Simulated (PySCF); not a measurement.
Telling isomers of C₆H₁₀O₃Si apart by NMR

All values are calculated (PySCF 2.14): PBE0/pcSseg-1 with gauge-including orbitals, GFN2-xTB structure. Single conformer, no solvent model, averaged over atoms made equivalent by symmetry, fast rotation or ring inversion, relativity neglected.

Shifts are taken against calculated references (same method and geometry level): TMS for ¹H (σ = 31.72 ppm) and ¹³C (σ = 186.93 ppm). Where no couplings were computed, multiplicities follow the n + 1 count of equivalent neighbours, and m marks all less simple cases (inequivalent or close neighbours, rings, F or P nearby). Shifts are as computed. Against solution values, carbons near 30 ppm lie about +3 ppm off and those near 130 ppm about +5 ppm. Of 1309 compounds with measured shifts, 239 miss one by over three times the rms of a fit or turn the order of signals round; such compounds aren't used in these exercises.

(1) Tabulate the signals of `CC(=O)[C@@H]1C[C@]1([SiH3])OC=O`, `C[SiH](C)/C=C/C(=O)OC=O` and their relative energies.

(2) What is the quickest way to tell CC(=O)[C@@H]1C[C@]1([SiH3])OC=O from C[SiH](C)/C=C/C(=O)OC=O?

Results:

(1) 
```json
{"SMILES": "CC(=O)[C@@H]1C[C@]1([SiH3])OC=O", "carbon types": "2×C 2×CH 1×CH2 1×CH3", "δC": "205.1, 170.7, 56.7, 36.0, 33.8, 21.5", "δH": "7.92 (s, 1H), 4.34 (s, 3H), 2.38 (s, 3H), 2.09 (m, 1H), 1.96 (m, 1H), 1.07 (m, 1H)", "E rel. (kcal/mol)": "29.4"}
{"SMILES": "C[SiH](C)/C=C/C(=O)OC=O", "carbon types": "1×C 3×CH 2×CH3", "δC": "168.4, 164.8, 159.4, 140.5, -2.7", "δH": "8.21 (m, 1H), 8.19 (s, 1H), 6.41 (d, 1H), 4.62 (m, 1H), 0.29 (d, 6H)", "E rel. (kcal/mol)": "0.0"}
```

Energies are electronic energies at PBE0/pcSseg-1 on these geometries, without zero-point or thermal terms, each for the one conformer computed, which needn't be the lowest.

(2) Count the carbon signals: 6 against 5. The first has a three-membered-ring carbon (C) at 56.7 ppm, the second an anhydride carbonyl carbon (C) at 164.8 ppm. Their most deshielded carbons lie at 205.1 and 168.4 ppm.

Cost: of two timed runs behind this (PBE0/pcSseg-1 NMR shielding; inputs of 20 atoms), the shorter took 1.7 min of wall time and the longer 2 min, on one thread of Arm Neoverse N1 or Intel Xeon at 2.5 GHz. The hosts were shared, so the times are rough.
